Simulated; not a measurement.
Reactions of `[AsH2][InH2]`.

Calculated with an electronic-structure code (gas phase, PBE0-D4/def2-TZVP geometries, no zero-point term in ΔE). CBS: MP2 limit from def2 TZ/QZ plus the TZ coupled-cluster correction, frozen cores. This one scheme is used for every species. def2 core potentials past Kr. For As, Ge, In outer-core shells are correlated without core-valence functions, which leaves a few kJ/mol of doubt a bond. Scalar relativity is left out up to krypton. One conformer a species, not always the lowest.

Question: Order these by ΔE at CCSD(T)/CBS, lowest first. (Estimate.)
A. `[AsH2][InH2]` + NH₃ → `N[AsH2]` + `[InH3]`
B. `[AsH2][InH2]` + `CCNC` → `CC[N](C)[InH2]` + `[AsH3]`
C. `[AsH2][InH2]` + CH₃OH → `CO[AsH2]` + `[InH3]`
D. `[AsH2][InH2]` + `OBF` → `FB[O][InH2]` + `[AsH3]`
E. `[AsH2][InH2]` + `BF` → `FB[AsH2]` + `[InH3]`
F. `[AsH2][InH2]` + `CB(N)Cl` → `C[B](Cl)[InH2]` + `N[AsH2]`
G. `[AsH2][InH2]` + `C[NH][GeH3]` → `C[N]([GeH3])[InH2]` + `[AsH3]`

Answer: D (+0.09 eV), G (+0.38 eV), B (+0.51 eV), E (+0.71 eV), C (+1.11 eV), A (+1.32 eV), F (+2.73 eV).

Largest T1 diagnostic: 0.016, for `CC[N](C)[InH2]`.

Wall times of runs on species here: PBE0-D4/def2-TZVP vibrational analysis (17 runs), 2.1 s to 3.1 min each. They ran on 2 to 8 threads of various AMD EPYC, Arm Neoverse and Intel Xeon processors (where recorded), plus one NVIDIA H100 GPU for 2 of the runs. Some shared hosts and GPUs; development build.
